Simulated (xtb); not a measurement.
xtb input:

```bash
xtb mol.xyz --gfn 1 --sp --chrg 0 --uhf 4
```
mol.xyz:
```
3

W      0.00337264     0.00585587    -0.23953317
Cl     2.14739496     0.01666381     0.55239464
Cl    -2.16207586    -0.04215404     0.49027918
```

Task: Predict the final energy.

Result: -10.66200 Eh (GFN1-xTB).
